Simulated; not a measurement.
Program: an electronic-structure code.

Input:

```yaml
crystal:
  periodic: [false, false, false]
  atoms:
    - { symbol: B, position_ang: [0.032311, -0.117813, 0.160946] }
    - { symbol: F, position_ang: [0.208589, 0.674673, 1.28432] }
    - { symbol: H, position_ang: [0.963871, -0.103329, -0.652884] }
    - { symbol: F, position_ang: [-1.238839, -0.03146, -0.38519] }
    - { symbol: "N", position_ang: [0.060915, -1.69052, 0.801211] }
    - { symbol: H, position_ang: [-0.086575, -2.392742, 0.061777] }
    - { symbol: H, position_ang: [0.961943, -1.885004, 1.261268] }
    - { symbol: H, position_ang: [-0.691214, -1.793303, 1.501553] }
basis:
  gaussian: { orbitals: def2-SVP }
hamiltonian:
  xc: pbe
  dispersion: d4
neb:
  order_check: false
  images: 5
  f_tol: 0.03
  max_iterations: 8
  final_atoms:
    - { symbol: B, position_ang: [0.09492519, -0.56322552, -0.33460591] }
    - { symbol: F, position_ang: [-0.39543717, 0.22469997, 2.27701038] }
    - { symbol: H, position_ang: [1.06456525, 0.13866351, -0.52530147] }
    - { symbol: F, position_ang: [-1.08684577, -0.2511614, -0.8783894] }
    - { symbol: "N", position_ang: [0.18986626, -1.74075307, 0.45955173] }
    - { symbol: H, position_ang: [-0.56806131, -2.42884487, 0.47658222] }
    - { symbol: H, position_ang: [1.10077267, -2.12259543, 0.71888767] }
    - { symbol: H, position_ang: [-0.18878412, -0.59628117, 1.83926577] }
  initial_path: idpp
  relax_end_points: true
```

Launched with:

```bash
$ dft run input.yaml --threads 1 --pin off --max-ram 2048MiB --backend cpu --events-out ev --progress --plain --runs-dir out
```

Task: What happens when this is run?

Result: The input was rejected before any iteration.

```
Error: invalid value for `basis.gaussian`: such a run doesn't read neb.relax_end_points; remove what it names
```

The PBE-D4/def2-SVP path search behind this (8 atoms in its input) lasted 0.03 s of wall time on one thread of Arm Neoverse V1. The host was shared, so the time is rough. The program was a development build.
